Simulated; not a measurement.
Polarisabilities and homonuclear dispersion coefficients (atomic units). All-electron calculation, scalar-relativistic Kohn-Sham, LDA (Slater exchange, Perdew-Wang correlation), spin-unpolarised, spherical densities, finite nucleus; Fermi nuclear charge, rms radius of each element as measured or else 0.836 A^(1/3) + 0.57 fm. Program: a radial shooting solver on a logarithmic mesh with Libxc functionals. Response by self-consistent Sternheimer equations with the Hartree and adiabatic LDA kernel, the relativistic mass of each level held fixed and spin-orbit coupling left out. For heavy and open-shell atoms this level of theory can miss by tens of per cent. "Uncoupled" leaves out the induced potential. Quadrupole and octupole values are given only where no p, d or f shell is open.

species       configuration  alpha1 (bohr^3)  alpha1, uncoupled  alpha2 (bohr^5)  alpha3 (bohr^7)     C6     C8  recommended alpha1
Co             [Ar] 3d7 4s2            48.27              88.41                -                -  397.4      -            55 +/- 4
Cl+            [Ne] 3s2 3p4            8.919              14.10                -                -  42.45      -                   -
Rn                     [Rn]            35.63              60.15            305.3             5701  440.4  19500            35 +/- 2
Zn2+              [Ar] 3d10            2.999              3.833            10.31            37.37  8.118  99.89                   -
Cd+           [Kr] 4d10 5s1            20.57              34.08            105.8             1129  123.1   3504                   -
Rf+       [Rn] 5f14 6d1 7s2            44.13              79.74                -                -  460.5      -                   -
Pb3+     [Xe] 4f14 5d10 6s1            8.154              14.11            23.27            139.8  46.62  704.8                   -
Eu+            [Xe] 4f7 6s1            71.57              122.2                -                -  618.3      -                   -
Cf3+               [Rn] 5f9            7.699              16.97                -                -  54.77      -                   -

Recommended values: Schwerdtfeger and Nagle, table of static dipole polarisabilities (2023 update), measured or computed.

Beside tabulated values, note that spin-unpolarised runs miss the spin-polarisation part of the exchange energy of open shells.

Run times: 9 timed runs behind this took 0.28 to 1.4 s of wall time each (median 0.9 s), on one thread (processor not recorded).
